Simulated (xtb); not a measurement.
O3S, charge -1, doublet, at a GFN2-xTB geometry (a state made from the parent by changing its charge; the spin is typed, not shown lowest); xtb 6.7.1 with GFN2-xTB with ALPB(water).

This input is right and runs as meant.

The xtb input:
```
$ xtb mol.xyz --gfn 2 --chrg -1 --uhf 1 --alpb water --json

# file mol.xyz
4

O     -0.69438500    -1.24941139    -0.21223180
S     -0.00917055    -0.00457520     0.24346489
O     -0.72815248     1.23702084    -0.16677856
O      1.44087858     0.02154096    -0.10791941
```

It converges to -15.75743 Eh.

Edit:
```diff
-$ xtb mol.xyz --gfn 2 --chrg -1 --uhf 1 --alpb water --json
+$ xtb mol.xyz --gfn 3 --chrg -1 --uhf 1 --alpb water --json
```

Q: What happens when this is run?

A: --gfn 3 names no method. The program accepts it and gives the same energy as the correct input, -15.75743 Eh, so here the slip does no harm.

Edit:
```diff
-S     -0.00917055    -0.00457520     0.24346489
+S    -0.00917055   -0.00457520
```

Q: Predict the outcome of the edited job.

A: The z coordinate of atom 2 was lost. The program stops before any SCF cycle: `-1- Error: Could not parse coordinates from xyz file`.

Edit:
```diff
 # file mol.xyz
-4
+5
+S    -0.00917055   -0.00457520    0.24346489
```

Q: What happens when this is run?

A: The line of atom 2 was pasted twice. The program stops before any SCF cycle: `-1- Found *very* short distance of  0.000E+00 for S2-S3`.

Edit:
```diff
-$ xtb mol.xyz --gfn 2 --chrg -1 --uhf 1 --alpb water --json
+$ xtb mol.xyz --gfn 2 --chrg -1 --uhf 1 --alpb ethr --json
```

Q: Predict the outcome of the edited job.

A: The solvent name is misspelt. The program stops before any SCF cycle: `-1- solv_model_loadInternalParam: solvent: 'ethr' is not parametrized`.
